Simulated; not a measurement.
The gradient vanishes at this geometry of HfH4.

```xyz
5

Hf     0.0000     0.0000     0.0000
H      1.9165     0.0000     0.0000
H      0.0000     1.9165     0.0000
H     -1.9165     0.0000     0.0000
H      0.0000    -1.9165     0.0000
```
Charge 0, spin multiplicity 1.

**Question.** A frequency calculation with CAM-B3LYP/def2-TZVP with def2 ECPs, restricted follows. What does it show?

**Answer.** Saddle of order 4, 1166i, 781i, 601i, 601i cm⁻¹. Harmonic wavenumbers (cm⁻¹): 1166i, 781i, 601i, 601i, 769, 1497, 1497, 1700, 1764. The lowest imaginary mode moves mainly H2, H3, H4, H5. Stepping along it and relaxing lowers the energy by 62.7 kcal/mol: the bonds are kept, in a shape that is tetrahedral (that point against this one: H–Hf 1.85 against 1.92 Å; sorted bond angles differing by up to 71°), and the point group is then Td (minimum). Spin–orbit coupling is left out, which matters for heavy atoms.
